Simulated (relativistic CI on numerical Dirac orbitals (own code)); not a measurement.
Method of calculation: Dirac-Coulomb-Breit CI, KLI orbitals optimised for each configuration, model QED (radiative potential, 1s self-energy scaled to tabulated hydrogen-like ionisation energies), unscaled Slater integrals (own radial code, finite nucleus).

The strongest absorption lines from the ground level of an ion, among the configurations computed and to levels below about 20400 eV (vacuum wavelength in Å, gf): 0.7155 (0.64), 0.7769 (1.3), 0.7773 (1.5), 0.7774 (0.66), 0.8037 (0.59), 0.9394 (1.6), 0.9428 (2.1), 0.9429 (2.7).

**Question.** Which ion is it?
A. Fr⁷⁸⁺
B. Fr⁷⁶⁺
C. Es⁹⁰⁺
D. Tl⁷²⁺

**Answer.** A. Fr⁷⁸⁺ has 9 electrons and the ground level 2s2 2p5 2P°_3/2; the strongest line goes to 2s2 2p4 3d 2D_5/2. The pattern of lines fixes the number of electrons, and along that sequence the line energies rise steadily with the charge (about as its square where n changes within one kind of shell, about linearly where n is kept but much faster in heavy ions where fine structure, which grows about as Z⁴, sets the gap, and irregularly where shells cross), which fixes Z. Configurations outside the model, such as inner-shell arrays, can give stronger lines. At this charge energies of transitions that change n are usually good to better than 1 %, and those within a shell (Δn = 0) to a few per cent.

LS names give the leading component of a level, which can be under half, so a name can repeat, a term be missing and a line seem to break the LS rules.

Run time: the run behind this took 0.73 s (wall time) on one thread (processor not recorded).
